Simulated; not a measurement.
A geometry relaxed with CAM-B3LYP-D3(BJ)/def2-TZVP run with an electronic-structure code, charge 0, multiplicity 1:

```xyz
8

B      1.9838    -0.2429    -0.1058
C      0.5265    -0.0648    -0.0950
C     -0.6830     0.0835    -0.0863
N     -1.9834     0.2428    -0.0769
H      2.6750     0.4450     0.5784
H      2.4790    -1.0757    -0.7989
H     -2.5809    -0.3290    -0.6483
H     -2.4170     0.9411     0.5017
```

Question: Write the SMILES and the bond lengths and angles.

Answer: `BC#CN`
Bonded distances (Å): B1–C2 1.468, B1–H5 1.191, B1–H6 1.191, C2–C3 1.219, C3–N4 1.310, N4–H7 1.005, N4–H8 1.005. Bond angles (°): C2–B1–H5 120.1, C2–B1–H6 120.1, H5–B1–H6 119.8, B1–C2–C3 180.0, C2–C3–N4 180.0, C3–N4–H7 121.1, C3–N4–H8 121.1, H7–N4–H8 117.8.
